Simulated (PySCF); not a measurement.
PySCF input (MN15/def2-TZVPD):

```python
from pyscf import gto, scf, dft

mol = gto.M(
    atom='''
    C    -0.39279785    0.73414642    0.86074703
    F    -0.84589899    1.81629201    0.23090234
    Br    0.27968122   -0.62004059   -0.25708204
    H     0.18103539    0.94991419    1.75526835
    ''',
    basis='def2-tzvpd',
    charge=0,
    spin=1,
    verbose=4,
)

mf = dft.UKS(mol, xc='mn15').density_fit(auxbasis='def2-universal-jkfit')
mf.grids.level = 4
mf.conv_tol = 1e-9
mf.max_cycle = 100
mf.max_memory = 1500
mf.kernel()
if not mf.converged:
    mf = mf.newton()
    mf.kernel(mf.make_rdm1())
for _ in range(2):
    mo, _, stable, _ = mf.stability(return_status=True)
    if stable:
        break
    mf.kernel(mf.make_rdm1(mo, mf.mo_occ))
mf.analyze()
```

Output:

```
PySCF version 2.14.0

[INPUT] verbose = 4
[INPUT] num. atoms = 4
[INPUT] num. electrons = 51
[INPUT] charge = 0
[INPUT] spin (= nelec alpha-beta = 2S) = 1
[INPUT] symmetry False subgroup None
[INPUT] Mole.unit = angstrom
[INPUT] Symbol           X                Y                Z      unit          X                Y                Z       unit  Magmom
[INPUT]  1 C     -0.392797850000   0.734146420000   0.860747030000 AA   -0.742280358818   1.387335669130   1.626576149233 Bohr   0.0
[INPUT]  2 F     -0.845898990000   1.816292010000   0.230902340000 AA   -1.598517420146   3.432294461136   0.436342184121 Bohr   0.0
[INPUT]  3 Br     0.279681220000  -0.620040590000  -0.257082040000 AA    0.528520907984  -1.171706901214  -0.485814647144 Bohr   0.0
[INPUT]  4 H      0.181035390000   0.949914190000   1.755268350000 AA    0.342107305954   1.795077660938   3.316976456617 Bohr   0.0

nuclear repulsion = 154.192038503774
number of shells = 51
number of NR pGTOs = 230
number of NR cGTOs = 143
basis = def2-tzvpd
ecp = {}

******** <class 'pyscf.df.df_jk.DFUKS'> ********
method = DFUKS
initial guess = minao
damping factor = 0
level_shift factor = 0
DIIS = <class 'pyscf.scf.diis.CDIIS'>
diis_start_cycle = 1
diis_space = 8
diis_damp = 0
SCF conv_tol = 1e-09
SCF conv_tol_grad = None
SCF max_cycles = 100
direct_scf = False
number electrons alpha = 26  beta = 25
XC library pyscf.dft.libxc version 7.1.2
    S. Lehtola, C. Steigemann, M. J. T. Oliveira, and M. A. L. Marques,  SoftwareX 7, 1–5 (2018)
XC functionals = mn15
    H. S. Yu, X. He, S. L. Li, and D. G. Truhlar,  Chem. Sci. 7, 5032–5051 (2016)
    H. S. Yu, X. He, S. L. Li, and D. G. Truhlar,  Chem. Sci. 7, 5032–5051 (2016)
radial grids:
    Treutler-Ahlrichs [JCP 102, 346 (1995); DOI:10.1063/1.469408] (M4) radial grids

becke partition: Becke, JCP 88, 2547 (1988); DOI:10.1063/1.454033
pruning grids: <function nwchem_prune>
grids dens level: 4
symmetrized grids: False
atomic radii adjust function: <function treutler_atomic_radii_adjust>
small_rho_cutoff = 0
Set gradient conv threshold to 3.16228e-05
tot grids = 103344
******** <class 'pyscf.df.df.DF'> ********
auxbasis = def2-universal-jkfit
init E= -2712.01353856639
  alpha nocc = 26  HOMO = -0.147156701065995  LUMO = -0.00965029062653144
  beta  nocc = 25  HOMO = -0.343049622283238  LUMO = -0.147156701065995

WARN: HOMO -0.147156701065995 >= LUMO -0.147156701065995

[...]
  beta  nocc = 25  HOMO = -0.355218732200999  LUMO = -0.0582463890225924
  HOMO = -0.266914808584  LUMO = -0.0582463890226  gap/eV = 5.67816
Extra cycle  E= -2712.89458598199  delta_E= -2.73e-11  |g|= 5.01e-06  |ddm|= 1.21e-05
converged SCF energy = -2712.89458598199  <S^2> = 0.75454218  2S+1 = 2.004537
uhf_internal: lowest eigs of H = [0.3121186  0.36225457 0.37172967]
<class 'pyscf.df.df_jk.DFUKS'> wavefunction is stable in the internal stability analysis
**** SCF Summaries ****
Total Energy =                       -2712.894585981993714
Nuclear Repulsion Energy =             154.192038503774228
One-electron Energy =                -4078.284205831083000
Two-electron Energy =                 1211.197581345315029
Two-electron Coulomb Energy =         1318.822136487931402
DFT Exchange-Correlation Energy =     -107.624555142616302
HOMO-LUMO gap [eV] =                     5.678156914869110
**** MO energy ****
                             alpha | beta                alpha | beta
MO #1   energy= -480.043865681777  | -480.043752631133  occ= 1 | 1
MO #2   energy= -61.2928976711232  | -61.2924111742713  occ= 1 | 1
MO #3   energy= -55.9447627679535  | -55.944613295223   occ= 1 | 1
MO #4   energy= -55.9392378448236  | -55.9390528521819  occ= 1 | 1
MO #5   energy= -55.9388493456378  | -55.9386684242292  occ= 1 | 1
MO #6   energy= -24.3249405235971  | -24.3219742428216  occ= 1 | 1
MO #7   energy= -10.1937528960553  | -10.1851615467854  occ= 1 | 1
MO #8   energy= -8.31635257080773  | -8.31630859681857  occ= 1 | 1
MO #9   energy= -6.41914809445027  | -6.419199224256    occ= 1 | 1
MO #10  energy= -6.40672003441652  | -6.40627031716064  occ= 1 | 1
MO #11  energy= -6.40561937339793  | -6.40555773646423  occ= 1 | 1
MO #12  energy= -2.71022412626865  | -2.710136116135    occ= 1 | 1
MO #13  energy= -2.70692916568249  | -2.70676827833101  occ= 1 | 1
MO #14  energy= -2.70619505695632  | -2.70617861603792  occ= 1 | 1
MO #15  energy= -2.69629774053587  | -2.69603867862634  occ= 1 | 1
MO #16  energy= -2.6962778151302   | -2.69603049808838  occ= 1 | 1
MO #17  energy= -1.29672364922644  | -1.28996681267316  occ= 1 | 1
MO #18  energy= -0.870010128451661 | -0.858095032958495 occ= 1 | 1
MO #19  energy= -0.718803703058626 | -0.698295585667573 occ= 1 | 1
MO #20  energy= -0.603058019903366 | -0.590322418166258 occ= 1 | 1
MO #21  energy= -0.561943451948536 | -0.547836091225694 occ= 1 | 1
MO #22  energy= -0.553548345685231 | -0.528496826593733 occ= 1 | 1
MO #23  energy= -0.436440099702661 | -0.423577765513123 occ= 1 | 1
MO #24  energy= -0.383681542072646 | -0.362606094928752 occ= 1 | 1
MO #25  energy= -0.356331354117526 | -0.355218732200999 occ= 1 | 1
MO #26  energy= -0.266914808584012 | -0.0582463890225924 occ= 1 | 0
MO #27  energy= 0.0150653801900048 | 0.0232130438551491 occ= 0 | 0
MO #28  energy= 0.051470831968222  | 0.0541933681535216 occ= 0 | 0
MO #29  energy= 0.0727074273335685 | 0.0744122826040882 occ= 0 | 0
MO #30  energy= 0.0751964933628094 | 0.0779305505344938 occ= 0 | 0
MO #31  energy= 0.079480524842723  | 0.0839272927689544 occ= 0 | 0
MO #32  energy= 0.107919577373298  | 0.109444954259802  occ= 0 | 0
MO #33  energy= 0.12007873731389   | 0.122415352224448  occ= 0 | 0
MO #34  energy= 0.138198430061799  | 0.14214835684585   occ= 0 | 0
MO #35  energy= 0.148247904020228  | 0.149649011109411  occ= 0 | 0
MO #36  energy= 0.15042872093318   | 0.16480587888235   occ= 0 | 0
MO #37  energy= 0.178302203954832  | 0.18086839152062   occ= 0 | 0
MO #38  energy= 0.199674017109563  | 0.201047714834946  occ= 0 | 0
MO #39  energy= 0.20038197643199   | 0.210701935107716  occ= 0 | 0
MO #40  energy= 0.221793680673     | 0.227998715321562  occ= 0 | 0
MO #41  energy= 0.237757642502882  | 0.24659278411083   occ= 0 | 0
MO #42  energy= 0.254274220592986  | 0.254785593063202  occ= 0 | 0
MO #43  energy= 0.266769767703689  | 0.272201730315517  occ= 0 | 0
MO #44  energy= 0.273701575410232  | 0.279263865127424  occ= 0 | 0
MO #45  energy= 0.307738940523053  | 0.310492505789338  occ= 0 | 0
MO #46  energy= 0.326870539471021  | 0.332560337925919  occ= 0 | 0
MO #47  energy= 0.334660798349714  | 0.339021728810421  occ= 0 | 0
MO #48  energy= 0.354480218499719  | 0.36499109145327   occ= 0 | 0
MO #49  energy= 0.357733387485129  | 0.37180271383641   occ= 0 | 0
MO #50  energy= 0.383380565970041  | 0.386114061993841  occ= 0 | 0
MO #51  energy= 0.404998021031629  | 0.416438886442191  occ= 0 | 0
MO #52  energy= 0.423410930263252  | 0.42702466505554   occ= 0 | 0
MO #53  energy= 0.425145997096271  | 0.428141202789844  occ= 0 | 0
MO #54  energy= 0.456972444873646  | 0.471222695241382  occ= 0 | 0
MO #55  energy= 0.475594965189171  | 0.481860839374909  occ= 0 | 0
MO #56  energy= 0.483106010430755  | 0.487874607914501  occ= 0 | 0
MO #57  energy= 0.493979465743364  | 0.507452235063543  occ= 0 | 0
MO #58  energy= 0.517467670650028  | 0.520224657643298  occ= 0 | 0
MO #59  energy= 0.520920238861304  | 0.523869304385707  occ= 0 | 0
MO #60  energy= 0.536980010421419  | 0.541595990539278  occ= 0 | 0
MO #61  energy= 0.560209886638351  | 0.567149577920592  occ= 0 | 0
MO #62  energy= 0.60042956794682   | 0.602666379606237  occ= 0 | 0
MO #63  energy= 0.631367941159189  | 0.636301172927605  occ= 0 | 0
MO #64  energy= 0.670541780303897  | 0.674912055154237  occ= 0 | 0
MO #65  energy= 0.706914417408978  | 0.711359771591385  occ= 0 | 0
MO #66  energy= 0.723227336090518  | 0.718673724254621  occ= 0 | 0
MO #67  energy= 0.747896025914145  | 0.749817738547272  occ= 0 | 0
MO #68  energy= 0.762450289357835  | 0.763498170166192  occ= 0 | 0
MO #69  energy= 0.808856249640471  | 0.813048522948217  occ= 0 | 0
MO #70  energy= 0.874408028040101  | 0.895926335993799  occ= 0 | 0
MO #71  energy= 0.934716031315592  | 0.961580051926644  occ= 0 | 0
MO #72  energy= 0.969009688411731  | 0.997817617527785  occ= 0 | 0
MO #73  energy= 1.0328625319455    | 1.04190813987062   occ= 0 | 0
MO #74  energy= 1.0524925468369    | 1.06836377010095   occ= 0 | 0
MO #75  energy= 1.08874170915381   | 1.11275987027427   occ= 0 | 0
MO #76  energy= 1.1384923530888    | 1.14687953556497   occ= 0 | 0
MO #77  energy= 1.19359415422205   | 1.19771998217396   occ= 0 | 0
MO #78  energy= 1.25612082741707   | 1.25836159282312   occ= 0 | 0
MO #79  energy= 1.27885985372056   | 1.28200654697954   occ= 0 | 0
MO #80  energy= 1.43998509778012   | 1.4447432568857    occ= 0 | 0
MO #81  energy= 1.45604207743182   | 1.45385645911707   occ= 0 | 0
MO #82  energy= 1.48022903849624   | 1.48362400162515   occ= 0 | 0
MO #83  energy= 1.48616867286146   | 1.48705499079678   occ= 0 | 0
MO #84  energy= 1.48808737653319   | 1.48939972508816   occ= 0 | 0
MO #85  energy= 1.50832698159778   | 1.51569891911812   occ= 0 | 0
MO #86  energy= 1.51320764100119   | 1.51906819548832   occ= 0 | 0
MO #87  energy= 1.53147525686764   | 1.57014016896393   occ= 0 | 0
MO #88  energy= 1.56619242397862   | 1.60663292193124   occ= 0 | 0
MO #89  energy= 1.61817490616534   | 1.63109609989284   occ= 0 | 0
MO #90  energy= 1.66447512169502   | 1.66758946192676   occ= 0 | 0
MO #91  energy= 1.68809119900092   | 1.69387259356147   occ= 0 | 0
MO #92  energy= 1.70040661647714   | 1.70557658429886   occ= 0 | 0
MO #93  energy= 1.73557576390786   | 1.73938662316316   occ= 0 | 0
MO #94  energy= 1.76251682343864   | 1.76516552939413   occ= 0 | 0
MO #95  energy= 1.81259910846491   | 1.84080762614081   occ= 0 | 0
MO #96  energy= 1.85490710070069   | 1.85896070505851   occ= 0 | 0
MO #97  energy= 1.9123772783457    | 1.92399175705845   occ= 0 | 0
MO #98  energy= 2.05714665220793   | 2.07121726999414   occ= 0 | 0
MO #99  energy= 2.13892813990446   | 2.1265883369308    occ= 0 | 0
MO #100 energy= 2.22183812041478   | 2.24157326035214   occ= 0 | 0
MO #101 energy= 2.25081735035611   | 2.27650294786495   occ= 0 | 0
MO #102 energy= 2.36557582962333   | 2.37399659759367   occ= 0 | 0
MO #103 energy= 2.41787523268914   | 2.43601537495831   occ= 0 | 0
MO #104 energy= 2.43750527450469   | 2.44633144179915   occ= 0 | 0
[...]
```
